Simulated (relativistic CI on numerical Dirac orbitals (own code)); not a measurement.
Og XXVII: q coefficients and field-shift factors

Computed by Dirac-Coulomb-Breit CI, KLI orbitals optimised for each configuration, derivatives by finite differences, unscaled Slater integrals, QED left out (own radial code, finite nucleus).

CI space (outside the closed core [Rn]): 5f6, 5f5.7s, 5f4.7s2. Levels of other configurations are missing.

With x = (α/α₀)² − 1 an excitation energy changes as ω = ω₀ + qx; K = 2q/ω₀ is the relative enhancement. Terms are leading LS components, so labels can repeat. The field-shift factor is F = δν/δ⟨r²⟩ for the transition from the lowest level.

Lowest level 5f6 3P_0.

```
    Level  ω₀ (cm⁻¹)  q (cm⁻¹)     K  F (GHz/fm²)
 5f6 5D_1    72260.5     80130  2.22         72.6
 5f6 7F_2   104749.8     91060  1.74         88.5
 5f6 3H_6   108932.1     76830  1.41         80.3
 5f6 7F_3   118208.0     88230  1.49         90.2
 5f6 5G_4   128103.1     88990  1.39         93.4
 5f6 3H_5   130423.1     86740  1.33         92.5
 5f6 7F_0   157504.0    157900     2          147
 5f6 7F_2   165357.0    144600  1.75          140
 5f6 5G_6   177702.3    158100  1.78          153
 5f6 7F_3   178901.8    157000  1.75          152
 5f6 7F_1   186593.1    164100  1.76          159
 5f6 7F_4   188896.6    159400  1.69          156
 5f6 5L_7   191688.7    154400  1.61          154
 5f6 7F_5   192387.9    158700  1.65          157
 5f6 3H_5   200709.5    153400  1.53          156
 5f6 5D_2   201149.3    159600  1.59          160
5f6 3M_10   203939.7    152800   1.5          156
 5f6 3K_8   206633.2    155400   1.5          159
 5f6 3F_3   207627.2    158200  1.52          161
 5f6 5H_4   209188.7    158700  1.52          161
 5f6 5G_2   210429.4    157100  1.49          161
 5f6 3H_6   215658.3    160400  1.49          164
 5f6 3M_9   216354.6    156600  1.45          162
```

At this charge energies of transitions that change n are usually good to better than 1 %, and those within a shell (Δn = 0) to a few per cent. Terms inside the open d or f shell come out 10 to 20 % too wide with unscaled integrals.
